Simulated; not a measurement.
Problem. Neutral radium: order these configurations by energy. All-electron calculation, Dirac Kohn-Sham, PBE, spin-unpolarised, spherical densities, finite nucleus; Fermi nuclear charge, rms radius of each element as measured or else 0.836 A^(1/3) + 0.57 fm. Program: a radial shooting solver on a logarithmic mesh with Libxc functionals. Sub-shells are occupied by j as written (lower j first in brackets). [Rn] 5f(5/2: 1, 7/2: 0) 7s1; [Rn] 6d(3/2: 1, 5/2: 0) 7s1; [Rn] 7s1 7p(1/2: 1, 3/2: 0); [Rn] 7s2.

Solution. From the lowest, in eV above it: [Rn] 7s2 0.000; [Rn] 6d(3/2: 1, 5/2: 0) 7s1 1.851; [Rn] 7s1 7p(1/2: 1, 3/2: 0) 2.025; [Rn] 5f(5/2: 1, 7/2: 0) 7s1 4.429.

Run times: 4 timed runs behind this took 0.15 to 2.6 s of wall time each, on one thread (processor not recorded).
